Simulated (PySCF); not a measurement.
C₃H₁₁AlO, charge -1, doublet, at the geometry of the source list (a state made from the parent by changing its charge; the spin is typed, not shown lowest) (in this run its highest filled SCF level lies above zero, so its values depend strongly on the basis, on diffuse functions most of all); X3LYP/STO-3G in PySCF.

Input for PySCF:
```python
from pyscf import gto, scf, dft

mol = gto.Mole()
mol.atom = '''
    Al    0.10960000   -0.11830000   -0.09920000
    C     1.11410000    1.39920000   -0.95560000
    H     1.80290000    1.01080000   -1.71340000
    H     1.74210000    1.95750000   -0.25210000
    H     0.49810000    2.14440000   -1.47530000
    C     1.07960000   -1.12560000    1.33950000
    H     1.43320000   -0.50290000    2.17090000
    H     1.97280000   -1.62070000    0.94490000
    H     0.47390000   -1.92070000    1.78840000
    C    -1.33550000   -1.05110000   -1.13940000
    H    -1.96270000   -0.38920000   -1.75070000
    H    -2.02020000   -1.64000000   -0.51910000
    H    -0.89510000   -1.76390000   -1.84420000
    O    -1.12560000    0.94590000    1.03830000
    H    -2.07790000    0.97520000    0.91980000
    H    -0.80930000    1.69930000    1.54730000
'''
mol.basis = 'sto-3g'
mol.charge = -1
mol.spin = 1
mol.verbose = 4
mol.build()

mf = dft.UKS(mol)
mf.xc = 'x3lyp'
mf.kernel()
mf.analyze()
```

Problem. Write the output that PySCF gives for this input, abridged.

Solution. 
```
PySCF version 2.14.0

[INPUT] verbose = 4
[INPUT] num. atoms = 16
[INPUT] num. electrons = 51
[INPUT] charge = -1
[INPUT] spin (= nelec alpha-beta = 2S) = 1
[INPUT] symmetry False subgroup None
[INPUT] Mole.unit = angstrom
[INPUT] Symbol           X                Y                Z      unit          X                Y                Z       unit  Magmom
[...]
nuclear repulsion = 234.778291385202
number of shells = 28
number of NR pGTOs = 120
number of NR cGTOs = 40
basis = sto-3g
ecp = {}

******** <class 'pyscf.dft.uks.UKS'> ********
method = UKS
initial guess = minao
damping factor = 0
level_shift factor = 0
DIIS = <class 'pyscf.scf.diis.CDIIS'>
diis_start_cycle = 1
diis_space = 8
diis_damp = 0
SCF conv_tol = 1e-09
SCF conv_tol_grad = None
SCF max_cycles = 50
direct_scf = True
direct_scf_tol = 1e-13
number electrons alpha = 26  beta = 25
XC library pyscf.dft.libxc version 7.1.2
    S. Lehtola, C. Steigemann, M. J. T. Oliveira, and M. A. L. Marques,  SoftwareX 7, 1–5 (2018)
XC functionals = x3lyp
    X. Xu and W. A. Goddard,  Proc. Natl. Acad. Sci. U. S. A. 101, 2673 (2004)
radial grids:
    Treutler-Ahlrichs [JCP 102, 346 (1995); DOI:10.1063/1.469408] (M4) radial grids

becke partition: Becke, JCP 88, 2547 (1988); DOI:10.1063/1.454033
pruning grids: <function nwchem_prune>
grids dens level: 3
symmetrized grids: False
atomic radii adjust function: <function treutler_atomic_radii_adjust>
small_rho_cutoff = 0
Set gradient conv threshold to 3.16228e-05
tot grids = 183504
init E= -432.896365129651

cycle= 1 E= -432.544008289195  delta_E= 0.352  |g|= 0.566  |ddm|= 3.62
cycle= 2 E= -432.629720084705  delta_E= -0.0857  |g|= 0.482  |ddm|= 3.14
cycle= 3 E= -432.791488999229  delta_E= -0.162  |g|= 0.0475  |ddm|= 1.09
cycle= 4 E= -432.795502480235  delta_E= -0.00401  |g|= 0.0266  |ddm|= 0.502
cycle= 5 E= -432.797531748393  delta_E= -0.00203  |g|= 0.011  |ddm|= 0.367
cycle= 6 E= -432.798289791038  delta_E= -0.000758  |g|= 0.00707  |ddm|= 0.22
cycle= 7 E= -432.798808558848  delta_E= -0.000519  |g|= 0.00796  |ddm|= 0.273
cycle= 8 E= -432.798975853841  delta_E= -0.000167  |g|= 0.000573  |ddm|= 0.155
cycle= 9 E= -432.798976872819  delta_E= -1.02e-06  |g|= 0.000289  |ddm|= 0.0119
cycle= 10 E= -432.798976943391  delta_E= -7.06e-08  |g|= 0.000118  |ddm|= 0.00158
cycle= 11 E= -432.798976957711  delta_E= -1.43e-08  |g|= 1.62e-05  |ddm|= 0.000492
cycle= 12 E= -432.798976958635  delta_E= -9.24e-10  |g|= 5.52e-06  |ddm|= 0.000442
[...]
converged SCF energy = -432.798976958658  <S^2> = 0.75285598  2S+1 = 2.0028539
Total Energy =                        -432.798976958658045
[...]
spin_pop of  9 C 1s        0.00000
spin_pop of  9 C 2s       -0.00355
spin_pop of  9 C 2px      -0.00445
spin_pop of  9 C 2py      -0.00444
spin_pop of  9 C 2pz      -0.00479
spin_pop of  10 H 1s        0.00247
spin_pop of  11 H 1s        0.00384
spin_pop of  12 H 1s        0.01674
spin_pop of  13 O 1s        0.00007
spin_pop of  13 O 2s        0.20095
spin_pop of  13 O 2px      -0.02395
spin_pop of  13 O 2py       0.00772
spin_pop of  13 O 2pz      -0.01180
spin_pop of  14 H 1s        0.19851
spin_pop of  15 H 1s        0.18828
 ** Mulliken Spin Density (per atom)  **
spin density of  0 Al =      0.42603
spin density of  1 C =     -0.01627
spin density of  2 H =      0.01423
spin density of  3 H =      0.00260
spin density of  4 H =      0.00324
spin density of  5 C =     -0.01492
spin density of  6 H =      0.00547
spin density of  7 H =      0.01315
spin density of  8 H =      0.00088
spin density of  9 C =     -0.01723
spin density of  10 H =      0.00247
spin density of  11 H =      0.00384
spin density of  12 H =      0.01674
spin density of  13 O =      0.17300
spin density of  14 H =      0.19851
spin density of  15 H =      0.18828
 ** Mulliken pop alpha/beta on meta-lowdin orthogonal AOs **
 ** Mulliken pop       alpha | beta **
[...]
In total            26.00000 | 25.00000
 ** Mulliken atomic charges   ( Nelec_alpha | Nelec_beta ) **
charge of  0Al =      0.43420  (     6.49591      6.06988 )
charge of  1C =     -0.33904  (     3.16138      3.17765 )
charge of  2H =     -0.02567  (     0.51995      0.50572 )
charge of  3H =     -0.01471  (     0.50866      0.50606 )
charge of  4H =     -0.01537  (     0.50931      0.50607 )
charge of  5C =     -0.33727  (     3.16117      3.17610 )
charge of  6H =     -0.01466  (     0.51007      0.50460 )
charge of  7H =     -0.02455  (     0.51885      0.50570 )
charge of  8H =     -0.01363  (     0.50726      0.50637 )
charge of  9C =     -0.33767  (     3.16022      3.17745 )
charge of  10H =     -0.01438  (     0.50843      0.50596 )
charge of  11H =     -0.01402  (     0.50893      0.50509 )
charge of  12H =     -0.02650  (     0.52162      0.50488 )
charge of  13O =     -0.24086  (     4.20693      4.03393 )
charge of  14H =     -0.00985  (     0.60418      0.40567 )
charge of  15H =     -0.00601  (     0.59714      0.40887 )

WARN: System has nonzero charge -1; the dipole moment is origin-dependent.
Location of origin: [0. 0. 0.]

Dipole moment(X, Y, Z, Debye): -0.04888,  0.14014, -0.08221
```
